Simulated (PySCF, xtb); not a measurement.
Sc2(mu-Cl)2(Cl)4 (Cl₆Sc₂), SMILES [Cl][Sc]([Cl])[Cl].[Cl][Sc]([Cl])[Cl] (of the two monomers; the molecule is their bridged dimer), neutral, multiplicity 1.

Harmonic wavenumbers (cm⁻¹) from xtb with GFN2-xTB at its own minimum, in rising order: 15, 23, 25, 32, 37, 47, 54, 65, 92, 110, 176, 189, 208, 220, 328, 334, 365, 371.

Q: What does PBE-D3(BJ)/def2-SVP run with PySCF give at its own minimum? (An estimate is asked for; the answer gives what the named calculation found.)

A: 17, 41, 61, 62, 71, 74, 87, 93, 107, 149, 237, 267, 279, 322, 415, 441, 471, 478. Paired by order, the mean absolute difference is 55 cm⁻¹ and the zero-point energies are 3.8 and 5.3 kcal/mol.
